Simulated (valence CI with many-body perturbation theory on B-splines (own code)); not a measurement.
Level structure of Rn⁵⁵⁺

Calculated by relativistic CI+MBPT: three valence electrons over a frozen Dirac-Fock core [Ar] 3d10, a basis of 11 s, 11 p, 9 d, 7 f, 5 g, 2 h, 1 i functions for each j, with the one-electron correlation potential Σ1, the two-electron term Σ2, the three-electron term Σ3, Breit, model QED; selected CI, second order for the rest (own B-spline code, finite nucleus).

No measured spectrum was set against this ion. As an estimate, large intervals hold to a few tenths of a per cent, small ones and those within an open d or f shell to about a per cent.

Levels 1 to 45 of 71, with energies above the lowest level, (4s^2 4p1/2) J=1/2. "Leading %" is the weight of the configuration and term that name the level; weights of strongly mixed levels are sums over their largest components and can fall short. In the jj column 3d3/2^4 stands for four electrons in 3d with j = 3/2.

```tsv
No.	Configuration	Term	J	E (× 10³ cm⁻¹)	Leading %	Second component	g	Leading jj
1	4s2 4p	2P°	1/2	0.00	100		0.655	4s^2 4p1/2 (100 %)
2	4s 4p2	4P	1/2	1044.2	52	31 % 4s 4p2 2S	2.107	4s 4p1/2^2 (99 %)
3	4s2 4p	2P°	3/2	1769.9	99		1.327	4s^2 4p3/2 (99 %)
4	4s 4p2	4P	3/2	2674.0	89	8 % 4s 4p2 2D	1.639	4s 4p1/2 4p3/2 (100 %)
5	4s 4p2	2D	5/2	2760.9	62	38 % 4s 4p2 4P	1.342	4s 4p1/2 4p3/2 (99 %)
6	4s 4p2	2D	3/2	2878.9	59	34 % 4s 4p2 2P	0.997	4s 4p1/2 4p3/2 (95 %)
7	4s 4p2	2P	1/2	2898.1	69	30 % 4s 4p2 4P	1.271	4s 4p1/2 4p3/2 (99 %)
8	4s2 4d	2D	3/2	3425.9	95		0.806	4s^2 4d3/2 (95 %)
9	4s2 4d	2D	5/2	3777.8	97		1.202	4s^2 4d5/2 (97 %)
10	4p3	2P°	3/2	3917.9	45	27 % 4p3 2D°	1.318	4p1/2^2 4p3/2 (94 %)
11	4s 4p 4d	4F°	3/2	4249.1	78	17 % 4s 4p 4d 2D°	0.506	4s 4p1/2 4d3/2 (99 %)
12	4s 4p 4d	4F°	5/2	4328.8	44	30 % 4s 4p 4d 2F°	1.026	4s 4p1/2 4d3/2 (98 %)
13	4s 4p 4d	4D°	1/2	4458.6	57	37 % 4s 4p 4d 2P°	0.410	4s 4p1/2 4d3/2 (99 %)
14	4s 4p 4d	4D°	3/2	4478.3	33	24 % 4s 4p 4d 2P°	1.270	4s 4p1/2 4d3/2 (94 %)
15	4s 4p2	4P	5/2	4500.3	60	38 % 4s 4p2 2D	1.435	4s 4p3/2^2 (98 %)
16	4s 4p2	2S	1/2	4665.4	68	18 % 4s 4p2 4P	1.934	4s 4p3/2^2 (99 %)
17	4s 4p2	2P	3/2	4698.0	60	30 % 4s 4p2 2D	1.196	4s 4p3/2^2 (99 %)
18	4s 4p 4d	4P°	5/2	4699.8	39	30 % 4s 4p 4d 4D°	1.361	4s 4p1/2 4d5/2 (99 %)
19	4s 4p 4d	4F°	7/2	4761.4	42	34 % 4s 4p 4d 2F°	1.240	4s 4p1/2 4d5/2 (98 %)
20	4s 4p 4d	2F°	5/2	4821.2	52	20 % 4s 4p 4d 2D°	1.035	4s 4p1/2 4d5/2 (97 %)
21	4s 4p 4d	2D°	3/2	4838.2	38	38 % 4s 4p 4d 2P°	1.110	4s 4p1/2 4d5/2 (93 %)
22	4p2 4d	2D	3/2	5458.5	41	34 % 4p2 4d 4F	0.779	4p1/2^2 4d3/2 (99 %)
23	4s2 4f	2F°	5/2	5479.8	97		0.853	4s^2 4f5/2 (97 %)
24	4s2 4f	2F°	7/2	5595.5	97		1.140	4s^2 4f7/2 (97 %)
25	4p3	4S°	3/2	5654.0	52	45 % 4p3 2D°	1.435	4p1/2 4p3/2^2 (96 %)
26	4p3	2D°	5/2	5665.7	91		1.178	4p1/2 4p3/2^2 (91 %)
27	4p3	2P°	1/2	5741.6	94	5 % 4s 4p 4d 2P°	0.658	4p1/2 4p3/2^2 (94 %)
28	4p2 4d	2D	5/2	5891.1	33	20 % 4p2 4d 4D	1.191	4p1/2^2 4d5/2 (96 %)
29	4s 4p 4d	4D°	3/2	6103.5	44	36 % 4s 4p 4d 4P°	1.298	4s 4p3/2 4d3/2 (99 %)
30	4s 4p 4d	4P°	1/2	6104.7	85	14 % 4s 4p 4d 4D°	2.264	4s 4p3/2 4d3/2 (99 %)
31	4s 4p 4d	4D°	5/2	6106.0	48	22 % 4s 4p 4d 4F°	1.243	4s 4p3/2 4d3/2 (95 %)
32	4s 4p 4d	4F°	7/2	6146.0	41	34 % 4s 4p 4d 2F°	1.241	4s 4p3/2 4d3/2 (92 %)
33	4s 4p 4d	2D°	3/2	6259.7	62	20 % 4s 4p 4d 4P°	0.979	4s 4p3/2 4d3/2 (90 %)
34	4s 4p 4d	2P°	1/2	6328.5	71	22 % 4s 4p 4d 4D°	0.583	4s 4p3/2 4d3/2 (95 %)
35	4s 4p 4d	2F°	5/2	6331.4	65	17 % 4s 4p 4d 2D°	0.950	4s 4p3/2 4d3/2 (95 %)
36	4s 4p 4d	4F°	9/2	6365.4	100		1.327	4s 4p3/2 4d5/2 (100 %)
37	4s 4p 4f	4G	5/2	6398.9	64	14 % 4s 4p 4f 4F	0.717	4s 4p1/2 4f5/2 (99 %)
38	4s 4p 4f	4G	7/2	6460.2	42	24 % 4s 4p 4f 2G	1.002	4s 4p1/2 4f5/2 (95 %)
39	4s 4p 4d	2D°	5/2	6479.6	45	39 % 4s 4p 4d 4P°	1.352	4s 4p3/2 4d5/2 (99 %)
40	4s 4p 4f	2D	5/2	6506.0	27	22 % 4s 4p 4f 2F	1.053	4s 4p1/2 4f5/2 (96 %)
41	4s 4p 4f	4F	3/2	6512.8	51	36 % 4s 4p 4f 2D	0.639	4s 4p1/2 4f5/2 (98 %)
42	4s 4p 4f	4D	7/2	6526.0	37	25 % 4s 4p 4f 4F	1.214	4s 4p1/2 4f7/2 (97 %)
43	4s 4p 4d	2F°	7/2	6537.3	65	27 % 4s 4p 4d 4D°	1.221	4s 4p3/2 4d5/2 (94 %)
44	4s 4p 4d	2P°	3/2	6541.1	42	41 % 4s 4p 4d 2D°	1.144	4s 4p3/2 4d5/2 (89 %)
45	4s 4p 4f	2G	9/2	6593.5	37	34 % 4s 4p 4f 4G	1.188	4s 4p1/2 4f7/2 (99 %)
```

The ionisation energy to 4s2 1S_0 of the next ion comes out as 3511.5 eV (NIST: 3510 ± 5 eV (theoretical)). All 71 levels together are meant to be complete up to 7849.5 × 10³ cm⁻¹.

Time and hardware: the calculation behind this needed 96 s of wall time on one thread of Arm Neoverse V2. The host was shared with other jobs, which can slow a run.
